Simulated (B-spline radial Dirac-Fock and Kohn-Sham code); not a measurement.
Z = 115 (moscovium), transition energy 173 keV. Method: a Dirac-Hartree-Slater potential of the neutral atom with a Latter tail (no hole, which puts coefficients of high multipoles low close above an edge), finite nucleus with surface currents. Computed with a radial B-spline solver. The K shell is not open to conversion at this energy. Subshells that would emit electrons below 1 keV are left out.

Q: A pure transition shows α(L) = 50.1, L1/L2 = 6.34 and L1/L3 = 5.94. What is its multipolarity?
A. M3
B. M1
C. E4
D. E3
E. M2
F. E1
G. E2
H. M4

A: E. For comparison, α(L), L1/L2, L1/L3 are E1 0.0466, 1.01, 2.14; E2 6.77, 0.123, 0.400; E3 78.8, 0.0900, 0.422; E4 571, 0.0754, 0.380; M1 8.77, 4.42, 655; M3 360, 5.46, 0.872; M4 2740, 4.66, 0.322.
